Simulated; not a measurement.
Fr4+, configuration [Hg] 6p3. All-electron calculation, scalar-relativistic Kohn-Sham, PBE, spin-polarised, spherical densities, point nucleus; open shells are filled with parallel spins first (spin-orbit coupling, left out, can overturn this in heavy ions). Program: a radial shooting solver on a logarithmic mesh with Libxc functionals.

Normalised radial functions P(r) = r R(r), r in bohr:

```
   r/bohr * 5p down, o 5d up (the largest magnitude, 1.3, reaches the edge; | marks zero, & curves that meet)
0.0006644                             &
  0.00104                             &
 0.001615                             &
 0.002527                             &
 0.003924                             o*
 0.006093                             o*
 0.009537                             o  *
  0.01481                             o    *
  0.02318                             |o     *
  0.03599                             |  o   *
  0.05588                             |  *  o
  0.08746                      *      |        o
   0.1358                    *        |    o
   0.2108                      o      |     *
     0.33                 o           |             *
   0.5124                   *         |   o
    0.802  *                          |                      o
    1.245               *             |                 o
    1.934                           * |     o
    3.026                             *o
    4.699                             &
```

5p down: eigenvalue -183.72 eV, 3 radial nodes at r = 0.0642, 0.184, 0.442 bohr, <r> = 0.846 bohr, 90 % of the charge inside 1.21 bohr. 5d up: eigenvalue -97.896 eV, 2 radial nodes at r = 0.169, 0.470 bohr, <r> = 1.03 bohr, 90 % of the charge inside 1.51 bohr.

Run time: the run behind this took 0.38 s of wall time on one thread (processor not recorded).
